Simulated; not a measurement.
A set of 12 reactions (hydrolysis), with CCSD(T)/CBS values in kJ/mol:

```
                                                          reaction      ΔE
`[O]=[Re](=[O])(=[O])[F]` + H₂O → `[O]=[Re](=[O])(=[O])[OH]` + H–F     8.0
                       `[SH][Mg][SH]` + H₂O → `[OH][Mg][SH]` + H₂S    14.6
          `C[BH][Al]([CH3])[F]` + H₂O → `C[BH][Al]([OH])[F]` + CH₄  -148.3
                     `B[SiH2][InH2]` + H₂O → `B[SiH2]O` + `[InH3]`   -12.7
                              `CCB(Cl)Br` + H₂O → `CCB(O)Br` + HCl   -40.8
                     `CB[CH2][GaH2]` + H₂O → `CBO` + `[CH3][GaH2]`  -104.8
             `OB([SiH3])O[SiH3]` + H₂O → `OB(O)[SiH3]` + `O[SiH3]`    18.3
  `[O]=[W]([OH])([F])=[S]` + H₂O → `[O]=[W]([OH])([OH])=[S]` + H–F    18.8
                         `CB(N)C=[Se]` + H₂O → `CB(O)C=[Se]` + NH₃   -14.2
                    `[CH3][AlH][S]C` + H₂O → `C[S][AlH][OH]` + CH₄  -140.6
              `[AlH2][CH2][SiH3]` + H₂O → `[OH][AlH2]` + `C[SiH3]`  -128.5
`[NH2][V](=[O])([Cl])[Cl]` + H₂O → `[O]=[V]([OH])([Cl])[Cl]` + NH₃   -15.6
```

Computed with an electronic-structure code on PBE0-D4/def2-TZVP structures; ΔE is electronic, products minus reactants. CCSD(T)/CBS adds triple-zeta CCSD(T) − MP2 to the extrapolated MP2 energy (def2 sets, frozen cores). This one scheme is used for every species. DFT in def2-TZVPP. B3LYP here is the variant with VWN-RPA as its local correlation; programs differ in this. def2 core potentials past Kr. For Br, Ga, In, Mg, Re, Se, V, W outer-core shells are correlated without core-valence functions, which leaves a few kJ/mol of doubt a bond. Scalar relativity is left out up to krypton. One conformer a species, not always the lowest.

(1) Give the mean, mean absolute and largest difference (level minus CCSD(T)/CBS, kJ/mol) for: r2SCAN-D4, ωB97X-V, B2PLYP, PBE, PBE0, B3LYP, MP2/def2-TZVPP, SCS-MP2/def2-TZVPP, CCSD(T)/def2-TZVPP, HF/def2-QZVPP, MP2/def2-QZVPP, SCS-MP2/def2-QZVPP, MP2/CBS(def2), CCSD/CBS(def2). (Best estimate.)

The largest T1 diagnostic in the set is 0.032, for `[NH2][V](=[O])([Cl])[Cl]` (customary mark 0.02).

CCSD(T)/CBS is a level of theory with its own doubt, and the functionals carry their triple-zeta basis error, so these figures describe this set and don't rank the functionals.

Answers

(1) The calculation gave: 
| level | mean | mean absolute | largest |
| --- | --- | --- | --- |
| r2SCAN-D4 | -2.4 | 5.4 | -14.9 |
| ωB97X-V | -4.8 | 7.1 | -25.2 |
| B2PLYP | -6.6 | 8.4 | -17.1 |
| PBE | 1.2 | 7.3 | 21.0 |
| PBE0 | 0.2 | 5.0 | -9.2 |
| B3LYP | -7.9 | 10.6 | -21.4 |
| MP2/def2-TZVPP | -1.3 | 2.8 | -6.3 |
| SCS-MP2/def2-TZVPP | -4.7 | 5.8 | -18.5 |
| CCSD(T)/def2-TZVPP | -2.7 | 2.8 | -6.9 |
| HF/def2-QZVPP | -15.8 | 17.8 | -90.6 |
| MP2/def2-QZVPP | 0.3 | 3.0 | 7.1 |
| SCS-MP2/def2-QZVPP | -3.3 | 4.8 | -15.6 |
| MP2/CBS(def2) | 1.5 | 3.3 | 8.6 |
| CCSD/CBS(def2) | -2.1 | 2.2 | -13.1 |

Wall-clock times of runs on species here (2 to 12 atoms): PBE0-D4/def2-TZVPP single point (34 runs), 0.15 to 4.7 s each on 2 to 4 threads; r2SCAN-D4/def2-TZVPP single point (34 runs), 0.45 to 9 s each on 2 to 4 threads; CCSD(T)/def2-QZVPP single point (10 runs), 0.75 s to 2.1 min each on 2 to 4 threads, plus one NVIDIA H100 GPU for one of the runs; MP2/def2-QZVPP single point (23 runs), 3.8 to 44 s each on 2 to 4 threads; CCSD(T)/def2-TZVPP single point (34 runs), 0.25 s to 4.1 min each on 2 to 4 threads, plus one NVIDIA H100 GPU for one of the runs; PBE0-D4/def2-TZVP vibrational analysis (30 runs), 0.8 s to 4.1 min each on 2 to 4 threads. They ran on various AMD EPYC, Arm Neoverse and Intel Xeon processors (where recorded). Some hosts and some GPUs were shared with other jobs. The program was a development build.
